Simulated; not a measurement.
Reaction (redistribution): `C=[N][AlH][SiH3]` + `NBF` → `C=[N][AlH][NH2]` + `FB[SiH3]`

Gas-phase electronic energies from the program, PBE0-D4/def2-TZVP geometries. CBS: MP2 limit from def2 TZ/QZ plus the TZ coupled-cluster correction, frozen cores. This one scheme is used for every species. DFT in def2-TZVPP. B3LYP here is the variant with VWN-RPA as its local correlation; programs differ in this. Each species was taken in one conformer, which may not be the lowest.

`C=[N][AlH][SiH3]`:

Cartesian coordinates in Å:
```
C 0.434 -0.475 -2.445
N 0.135 -0.699 -1.260
Al -0.284 -0.964 0.417
Si -0.203 1.003 1.869
H -0.315 -0.192 -3.200
H 1.467 -0.548 -2.817
H -0.671 -2.442 0.830
H -1.529 1.271 2.498
H 0.770 0.818 2.984
H 0.197 2.229 1.122
```

`NBF`:

Cartesian coordinates in Å:
```
N -0.528 0.446 -0.229
B 0.447 -0.433 0.227
F 1.734 -0.169 -0.025
H -1.507 0.295 -0.067
H -0.312 1.283 -0.745
H 0.167 -1.422 0.838
```

`C=[N][AlH][NH2]`:

```xyz
9

C     1.560    0.600   -1.373
N     0.593    0.104   -0.773
Al   -0.776   -0.625    0.042
N    -1.173   -0.118    1.686
H     2.576    0.174   -1.321
H     1.473    1.503   -2.000
H    -1.632   -1.719   -0.702
H    -0.678    0.572    2.226
H    -1.944   -0.491    2.215
```

`FB[SiH3]`:

Cartesian coordinates in Å:
```
F -1.897 1.026 -0.379
B -1.063 0.014 -0.543
Si 0.752 -0.008 0.377
H -1.446 -0.878 -1.254
H 1.812 -0.220 -0.648
H 0.793 -1.169 1.311
H 1.049 1.235 1.136
```

```csv
level,ΔE (kcal/mol),difference from CCSD(T)/CBS
PBE-D4,24.2,3.8
BLYP-D4,21.6,1.2
r2SCAN-D4,22.4,2.0
B97M-V,21.9,1.5
B3LYP-D4,21.6,1.2
r2SCANh-D4,22.4,2.0
BHLYP-D4,21.3,0.9
ωB97X-V,20.6,0.2
ωB97M-V,20.7,0.3
BLYP,21.6,1.2
PBE0,23.7,3.3
r2SCANh,22.4,2.0
BHLYP,21.0,0.6
MP2/def2-TZVPP,20.4,0.0
SCS-MP2/def2-QZVPP,19.2,-1.2
CCSD/CBS(def2),20.0,-0.4
CCSD(T)/CBS,20.4,0
```

Task: What do rigid-rotor, harmonic-oscillator terms from PBE0-D4/def2-TZVP frequencies (298.15 K, 1 bar) make of the CCSD(T)/CBS value? (An estimate is asked.)

Result: Computed: ΔZPE = -1.7 kcal/mol, ΔH = +19.0 kcal/mol, ΔS = 11 J/(mol·K), ΔG = +18.3 kcal/mol. Modes under 50 cm⁻¹ make the entropy rough.

Largest T1 diagnostic among the species: 0.015.

Leaving LDA and LC-ωPBE aside and taking each functional with its dispersion term where it has one, the values spread over 3.6 kcal/mol, from ωB97X-V to PBE-D4. LDA lies +2.2 kcal/mol from PBE without D4. In def2-TZVPP, CCSD(T) changes the Hartree–Fock value by +1.4 kcal/mol (the triples alone add +0.4 kcal/mol) and MP2 changes it by +0.8 kcal/mol. At CCSD(T), def2-SVP lies +4.9 kcal/mol from the extrapolated value and def2-TZVPP +0.6 kcal/mol.

CCSD(T)/CBS has its own doubt, a few kJ/mol and more with outer-core shells, so smaller differences from it don't rank the levels.

Wall times of runs on species here (6 to 10 atoms): BLYP-D4/def2-TZVPP single point (4 runs), 0.4 to 2.2 s each; PBE0-D4/def2-TZVPP single point (4 runs), 0.45 to 2.9 s each; r2SCANh-D4/def2-TZVPP single point (4 runs), 0.7 to 5.5 s each; B97M-V/def2-TZVPP single point (4 runs), 1.1 to 10 s each; MP2/def2-QZVPP single point (3 runs), 8.5 to 20 s each; CCSD(T)/def2-QZVPP single point, 2.8 min. They ran on 2 threads of Arm Neoverse V1 or Intel Xeon 6975P-C (where recorded). Some hosts were shared, and the program was a development build.
